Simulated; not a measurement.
Consider the formal exchange of groups at a C–B bond: `BCCO` + `BF` → `OCCBF` + BH₃.

Isolated molecules relaxed with PBE0-D4/def2-TZVP; ΔE leaves out vibrations. CCSD(T)/CBS adds triple-zeta CCSD(T) − MP2 to the extrapolated MP2 energy (def2 sets, frozen cores). This one scheme is used for every species. Functionals use def2-TZVPP. B3LYP here is the variant with VWN-RPA as its local correlation; programs differ in this. One conformer a species, not always the lowest.

`BCCO`:

Cartesian coordinates in Å:
```
B -0.862 1.137 0.952
C 0.285 0.419 0.196
C -0.043 -0.879 -0.515
O 1.097 -1.581 -0.968
H -1.901 0.586 1.185
H -0.702 2.250 1.364
H 1.016 0.212 1.001
H 0.819 1.116 -0.464
H -0.735 -0.685 -1.346
H -0.554 -1.559 0.171
H 1.578 -1.015 -1.576
```

`BF`:

```xyz
4

B     0.025    0.032    0.028
F    -0.642   -0.820   -0.721
H     0.548   -0.386    1.021
H     0.068    1.175   -0.328
```

`OCCBF`:

Cartesian coordinates in Å:
```
O -1.286 0.142 -1.297
C -0.047 0.684 -0.893
C 0.734 -0.257 0.014
B 0.057 -0.650 1.358
F -1.157 -0.186 1.654
H -1.868 0.127 -0.532
H 0.509 0.875 -1.813
H -0.188 1.654 -0.396
H 1.724 0.163 0.248
H 0.960 -1.190 -0.522
H 0.562 -1.363 2.180
```

BH₃:

Z-matrix (Å, degrees):
```
B
H 1 1.193
H 1 1.193 2 120.0
H 1 1.193 2 120.0 3 180.0
```

```tsv
level	ΔE (kcal/mol)	difference from CCSD(T)/CBS
PBE-D4	-0.5	0.8
r2SCAN-D4	-1.3	0.0
PBE0-D4	-1.0	0.3
B3LYP-D4	-1.2	0.1
ωB97X-V	-1.6	-0.3
ωB97M-V	-1.5	-0.2
PBE	-0.1	1.2
r2SCAN	-1.2	0.1
HF/def2-TZVPP	-1.7	-0.4
MP2/def2-TZVPP	-1.3	0.0
CCSD/def2-TZVPP	-1.6	-0.3
CCSD(T)/def2-TZVPP	-1.6	-0.3
SCS-MP2/def2-QZVPP	-1.2	0.1
HF/CBS(def2)	-1.5	-0.2
MP2/CBS(def2)	-1.1	0.2
CCSD/CBS(def2)	-1.4	-0.1
CCSD(T)/CBS	-1.3	0
```

Largest T1 diagnostic among the species: 0.013.

CCSD(T)/CBS has its own doubt, a few kJ/mol and more with outer-core shells, so smaller differences from it don't rank the levels.

Wall times of runs on species here (4 to 11 atoms): PBE0-D4/def2-TZVPP single point (4 runs), 0.3 to 1.9 s each; PBE-D4/def2-TZVPP single point (4 runs), 0.4 to 1.9 s each; r2SCAN-D4/def2-TZVPP single point (4 runs), 0.7 to 3 s each; wB97M-V/def2-TZVPP single point (4 runs), 1.1 to 7.5 s each; PBE0-D4/def2-TZVP relaxation (4 runs), 1.9 to 25 s each; CCSD(T)/def2-TZVPP single point (4 runs), 0.8 to 72 s each. They ran on 2 to 4 threads of Intel Xeon 6975P-C or Intel Xeon Platinum 8259CL (where recorded). Some hosts were shared, and the program was a development build.
